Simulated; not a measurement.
```yaml
crystal:
  periodic: [false, false, false]
  atoms:
    - {symbol: Cd, position_ang: [0.155989, -0.109915, 1.850792]}
    - {symbol: Cd, position_ang: [0.293473, -0.156308, -1.830685]}
    - {symbol: Se, position_ang: [-0.908137, 0.575740, -3.789920]}
    - {symbol: Se, position_ang: [-1.189455, 0.667551, 3.696001]}
    - {symbol: Se, position_ang: [1.648130, -0.977068, 0.073823]}
basis:
  gaussian: {orbitals: def2-TZVPD, initial_orbitals: start.molden}
total_charge: -1
magnetization: {spin_polarized: true, initial_magnetization: 1}
hamiltonian: {xc: {name: wB97X-V}}
scf: {omitted_lower_state_checks: [starts]}
output: {orbitals: {seedname: orbitals}}
```

The file start.molden holds the orbitals of an earlier run on this structure, at another level or in another basis.

```sh
$ dft run in.yaml --threads 4 --pin off --events-out ev --progress --plain --max-ram 4787MiB
```

(1) Does this run fit into the memory that it is given?

## Answers

(1) No. It has 251 basis functions, and the program plans for 6 GiB where 5 GiB are given.

Cost: the wB97X-V/def2-TZVPD single point behind this (5 atoms in its input) lasted 1.8 s of wall time on 4 threads of Arm Neoverse V2. The host was shared, so the time is rough. The program was a development build.
